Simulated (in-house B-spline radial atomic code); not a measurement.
# Binding energies in Db²⁺

NIST's tabulated ground configuration is [Rn] 5f14 6d2 7s1; each binding energy is the energy of the ion with one electron taken from that subshell, relaxed, less that of the parent. All numbers are computed (Dirac-Hartree-Fock, average of configuration; Fermi nucleus of rms radius 5.95995 fm) with a B-spline radial code for spherical atoms, not measured. Energies include first-order Breit, QED and recoil terms.

| subshell | X-ray name | binding energy (eV) | -ε (eV) | relaxation (eV) |
| --- | --- | --- | --- | --- |
| 2p1/2 | L2 | 30891.5 | 31155.4 | 80.2 |
| 2p3/2 | L3 | 23415.8 | 23577.7 | 70.6 |
| 3p1/2 | M2 | 8012.4 | 8097.1 | 45.2 |
| 3p3/2 | M3 | 6218.8 | 6277.7 | 39.9 |
| 4p1/2 | N2 | 2159.4 | 2192.0 | 22.7 |
| 4p3/2 | N3 | 1658.1 | 1682.2 | 19.8 |
| 4f5/2 | N6 | 775.6 | 796.8 | 21.1 |
| 4f7/2 | N7 | 751.7 | 771.9 | 20.7 |
| 5p1/2 | O2 | 502.8 | 515.2 | 10.0 |
| 5p3/2 | O3 | 369.9 | 378.9 | 8.2 |
| 6p1/2 | P2 | 79.61 | 82.37 | 2.36 |
| 6p3/2 | P3 | 55.58 | 57.18 | 1.51 |
| 5f5/2 | - | 48.76 | 53.54 | 4.96 |
| 5f7/2 | - | 45.52 | 49.98 | 4.71 |
| 7s | - | 22.94 | 23.20 | 0.19 |
| 6d | - | 22.46 | 22.98 | 0.54 |

Relaxation = -ε minus the binding energy without Breit, QED and recoil terms.

What does it cost to remove both a 2p3/2 and a 6p1/2 electron?

23513 eV, which is 17.31 eV more than the two single binding energies together.

What does it cost to remove both a 4f7/2 and a 5p3/2 electron?

1147.7 eV, which is 26.14 eV more than the two single binding energies together.

Time and hardware: 42 timed runs behind this took 2 to 2.9 s of wall time each (median 2.2 s), on one thread (processor not recorded).
